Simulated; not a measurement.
Reactions of `O[SiH2]C=S`.

Calculated with an electronic-structure code (gas phase, PBE0-D4/def2-TZVP geometries, no zero-point term in ΔE). CCSD(T)/CBS is the MP2 limit (def2-TZVPP, def2-QZVPP) plus CCSD(T) − MP2 in def2-TZVPP, frozen cores. This one scheme is used for every species. def2 core potentials past Kr. For Sn outer-core shells are correlated without core-valence functions, which leaves a few kJ/mol of doubt a bond. Each species was taken in one conformer, which may not be the lowest.

| reaction | CCSD(T)/CBS(def2) (kcal/mol) |
| --- | --- |
| `O[SiH2]C=S` + `NC=O` → `O=CN[SiH2]O` + `C=S` | -15.6 |
| `O[SiH2]C=S` + `CN[SiH2]Cl` → `CN([SiH2]O)[SiH2]Cl` + `C=S` | -13.4 |
| `O[SiH2]C=S` + `[SiH3]O[SiH3]` → `O[SiH2][SiH2]O[SiH3]` + `C=S` | ? |
| `O[SiH2]C=S` + H₂O → `OC=S` + `O[SiH3]` | 9.8 |
| `O[SiH2]C=S` + `[SiH3][SnH3]` → `O[SiH2][SnH2][SiH3]` + `C=S` | -2.7 |
| `O[SiH2]C=S` + `N[SiH3]` → `O[SiH2]N[SiH3]` + `C=S` | ? |
| `O[SiH2]C=S` + `CCS` → `CCSC=S` + `O[SiH3]` | 1.8 |
| `O[SiH2]C=S` + `CNC` → `CN(C)[SiH2]O` + `C=S` | -13.5 |

Fill in the missing values. (An estimate is asked.)

The calculation gave: `O[SiH2]C=S` + `[SiH3]O[SiH3]` → `O[SiH2][SiH2]O[SiH3]` + `C=S`: +6.6 kcal/mol; `O[SiH2]C=S` + `N[SiH3]` → `O[SiH2]N[SiH3]` + `C=S`: -15.9 kcal/mol.

Largest T1 diagnostic: 0.018, for `OC=S`.

Wall times of runs on species here: PBE0-D4/def2-TZVP vibrational analysis (14 runs), 0.8 s to 4 min each. They ran on 2 to 4 threads of various AMD EPYC, Arm Neoverse and Intel Xeon processors (where recorded). Some shared hosts; development build.
